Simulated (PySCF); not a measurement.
These 3 structures share the formula C7H15GaO. Theory: PBE0-D3(BJ)/def2-SVP geometry optimisation, gas phase (PySCF 2.14.0). One conformer each; no zero-point energy, no entropy. No frequencies were run at this level. Point groups hold within 0.08 Å.

Question: Order them by energy at this level, lowest first, and give relative energies in kcal/mol.
A. `[CH2:1]=[C:2]([CH3:3])[C@H:4]1[CH2:5][CH2:6][CH2:7][O+:8]1[GaH3-:9]` with C1–C2–C4–C5 -107°, C2–C4–C5–C6 89°, C4–C5–C6–C7 39°, C5–C6–C7–O8 -32°, C6–C7–O8–Ga9 176°
B. `[CH2:1]=[CH:2][CH2:3][C@H:4]1[CH2:5][CH2:6][O+:7]([GaH3-:8])[CH2:9]1` with C1–C2–C3–C4 117°, C2–C3–C4–C5 -59°, C3–C4–C5–C6 134°, C4–C5–C6–O7 -30°, C5–C6–O7–Ga8 -114°, C6–O7–C9–C4 -33°
C. `[CH2:1]1[CH2:2][CH2:3][O+:4]([GaH2-:5][CH:6]2[CH2:7][CH2:8]2)[CH2:9]1` with C3–O4–Ga5–C6 43°, O4–Ga5–C6–C7 54°, C9–C1–C2–C3 -12°, C1–C2–C3–O4 32°, C2–C3–O4–Ga5 90°, Ga5–C6–C7–C8 108°

Answer: A (0.0), C (5.2), B (6.7).

Neighbours under 2.5 kcal/mol apart (C1CC[O+]([GaH2-][CH]2CC2)C1 and C=CC[C@H]1CC[O+]([GaH3-])C1) can change places with a better method, another conformer or zero-point energy.

| SMILES | E (Eh) | E rel (kcal/mol) | dipole (D) | point group | A, B, C (MHz) |
| --- | --- | --- | --- | --- | --- |
| C=C(C)[C@H]1CCC[O+]1[GaH3-] | -2274.66400 | 0.0 | 5.38 | C1 | 1554, 759.3, 598.4 |
| C1CC[O+]([GaH2-][CH]2CC2)C1 | -2274.65578 | 5.2 | 4.34 | C1 | 2244, 724.2, 626.8 |
| C=CC[C@H]1CC[O+]([GaH3-])C1 | -2274.65335 | 6.7 | 4.92 | C1 | 1518, 743.2, 596.3 |

Timing: 3 timed runs behind this (PBE0-D3(BJ)/def2-SVP geometry optimisation; inputs of 24 atoms) took 2.8 to 11 min of wall time each, on one thread of Arm Neoverse N1 or Arm Neoverse V2 (where recorded). Some hosts were shared, so the times are rough.
